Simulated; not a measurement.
Computed with an electronic-structure code on PBE0-D4/def2-TZVP structures; ΔE is electronic, products minus reactants. CCSD(T)/CBS is the MP2 limit (def2-TZVPP, def2-QZVPP) plus CCSD(T) − MP2 in def2-TZVPP, frozen cores. Functionals use def2-TZVPP. B3LYP here is the variant with VWN-RPA as its local correlation; programs differ in this. For Ge outer-core shells are correlated without core-valence functions, which leaves a few kJ/mol of doubt a bond. Scalar relativity is left out up to krypton.

Reaction (cleavage of the B–Ge bond): `[BH2][GeH2][CH3]` + `C[NH][ZnH]` → `B[N](C)[ZnH]` + `[CH3][GeH3]`

```tsv
level	ΔE (kJ/mol)
B3LYP-D4	-181.8
ωB97X-V	-177.3
ωB97M-V	-183.1
PBE	-178.0
HF/def2-TZVPP	-175.1
CCSD(T)/def2-TZVPP	-183.3
MP2/def2-QZVPP	-183.7
SCS-MP2/def2-QZVPP	-181.5
```

What does CCSD(T)/CBS give? (Estimate.)

The calculation gave: -177.5 kJ/mol. The listed levels differ from it by -4.3, 0.2, -5.6, -0.5, 2.4, -5.8, -6.2, -4.0 kJ/mol.

Largest T1 diagnostic among the species: 0.016.

In def2-TZVPP, CCSD(T) changes the Hartree–Fock value by −8.2 kJ/mol (the triples alone add −3.6 kJ/mol) and MP2 by −11.7 kJ/mol.

Wall times of runs on species here (8 to 10 atoms): PBE0-D4/def2-TZVPP single point (4 runs), 1.6 to 2.8 s each on 2 to 4 threads; PBE0-D4/def2-TZVP vibrational analysis (3 runs), 59 s to 1.8 min each on 2 threads. They ran on various AMD EPYC and Intel Xeon processors (where recorded). Some hosts were shared, and the program was a development build.
